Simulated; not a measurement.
Values are calculated unless marked as measured or tabulated.
Mo3+, 39 electrons, occupied as [Kr] 4d1 5s2 (not the ground configuration).

Level of theory: scalar-relativistic Kohn-Sham, PBE, spin-polarised, spherical densities, point nucleus; open shells are filled with parallel spins first (spin-orbit coupling, left out, can overturn this in heavy ions) (a radial shooting solver on a logarithmic mesh with Libxc functionals).

Energy parts (Ry):
| part | energy |
|---|---|
| total | -8092.49698 |
| kinetic | 8344.63122 |
| electron-nucleus | -19383.68228 |
| Hartree | 3190.57336 |
| exchange-correlation | -244.01928 |

Orbitals (lengths in bohr, moments of r in powers of bohr; r(max) is where P^2 peaks):
1s down: occ. 1; eigenvalue (Ry) -1460.105; <r> 0.03517; <r^2> 0.001669; <r^4> 7.208e-06; r(max) 0.02287
1s up: occ. 1; eigenvalue (Ry) -1460.105; <r> 0.03517; <r^2> 0.001669; <r^4> 7.208e-06; r(max) 0.02287
2s up: occ. 1; eigenvalue (Ry) -209.0112; <r> 0.1537; <r^2> 0.02785; <r^4> 0.001335; r(max) 0.1296
2s down: occ. 1; eigenvalue (Ry) -208.9998; <r> 0.1537; <r^2> 0.02785; <r^4> 0.001335; r(max) 0.1296
2p up: occ. 3; eigenvalue (Ry) -187.1864; <r> 0.1340; <r^2> 0.02193; <r^4> 0.0009571; r(max) 0.1036
2p down: occ. 3; eigenvalue (Ry) -187.1779; <r> 0.1340; <r^2> 0.02192; <r^4> 0.0009570; r(max) 0.1036
3s up: occ. 1; eigenvalue (Ry) -38.21447; <r> 0.4287; <r^2> 0.2106; <r^4> 0.06865; r(max) 0.3835
3s down: occ. 1; eigenvalue (Ry) -38.20854; <r> 0.4287; <r^2> 0.2105; <r^4> 0.06862; r(max) 0.3835
3p up: occ. 3; eigenvalue (Ry) -31.06417; <r> 0.4304; <r^2> 0.2156; <r^4> 0.07581; r(max) 0.3770
3p down: occ. 3; eigenvalue (Ry) -31.05743; <r> 0.4304; <r^2> 0.2155; <r^4> 0.07575; r(max) 0.3771
3d up: occ. 5; eigenvalue (Ry) -19.44164; <r> 0.4148; <r^2> 0.2069; <r^4> 0.08290; r(max) 0.3223
3d down: occ. 5; eigenvalue (Ry) -19.43104; <r> 0.4147; <r^2> 0.2068; <r^4> 0.08273; r(max) 0.3224
4s up: occ. 1; eigenvalue (Ry) -7.76680; <r> 1.083; <r^2> 1.324; <r^4> 2.603; r(max) 0.9814
4s down: occ. 1; eigenvalue (Ry) -7.70438; <r> 1.081; <r^2> 1.321; <r^4> 2.593; r(max) 0.9797
4p up: occ. 3; eigenvalue (Ry) -5.79684; <r> 1.186; <r^2> 1.602; <r^4> 3.937; r(max) 1.055
4p down: occ. 3; eigenvalue (Ry) -5.72981; <r> 1.185; <r^2> 1.600; <r^4> 3.936; r(max) 1.053
4d up: occ. 1; eigenvalue (Ry) -2.95192; <r> 1.508; <r^2> 2.649; <r^4> 11.83; r(max) 1.260
4d down: occ. 0; eigenvalue (Ry) -2.88464; <r> 1.515; <r^2> 2.678; <r^4> 12.19; r(max) 1.259
5s up: occ. 1; eigenvalue (Ry) -2.23629; <r> 2.560; <r^2> 7.321; <r^4> 76.18; r(max) 2.370
5s down: occ. 1; eigenvalue (Ry) -2.20744; <r> 2.580; <r^2> 7.432; <r^4> 78.51; r(max) 2.386

The highest occupied level is 5s down at -30.034 eV. The configuration is held as typed, so some empty levels lie below it. The density falls to 0.001 e/bohr^3 at r = 4.01 bohr.

The calculation behind this took 0.2 s (wall time) on one thread (processor not recorded).
